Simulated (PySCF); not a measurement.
Molecule: `C[O][Ga]([O]C)[O]C`, C3H9GaO3.

Bonds (- single, = double, # triple, : aromatic): C1-O2, O2-Ga3, Ga3-O4, O4-C5, Ga3-O6, O6-C7. C1 carries H8, H9, H10; C5 carries H11, H12, H13; C7 carries H14, H15, H16.

Frames of a GFN2-xTB Langevin trajectory at 400 K; GIAO PBE0/pcSseg-1 shieldings in PySCF, gas phase, non-relativistic; equivalent atoms averaged within each frame.

References, each an isolated molecule treated in the same way: TMS for ¹³C (σ = 186.93 ppm), ¹H (σ = 31.72 ppm); H2O for ¹⁷O (σ = 336.08 ppm). The references are static minima.

How do the shifts (ppm) fluctuate along the trajectory?

Answers


```
         time (fs)  C1/C5/C7  O2/O4/O6  H8/H9/H10/H11/H12/H13/H14/H15/H16
optimised geometry      59.7      19.6                               4.17
               250      64.7      40.9                               4.84
               425      61.6      52.7                               4.74
               625      61.5      12.8                               4.66
               800      62.3      21.6                               4.62
              1000      64.6      39.9                               4.67
    mean of frames      62.9      33.6                               4.71
standard deviation       1.6      16.1                               0.08
```

5 frames give an uncertainty of the mean of about the standard deviation over 2.2 at best, since frames this close in time may not be independent; classical motion lacks zero-point vibration, and the reference would need the same averaging.

Time and hardware: 6 timed runs behind this (PBE0/pcSseg-1 NMR shielding; inputs of 16 atoms) needed 25 to 27 s of wall time each (median 26 s), on one thread of Arm Neoverse V1 (where recorded). Some hosts were shared, so the times are rough.
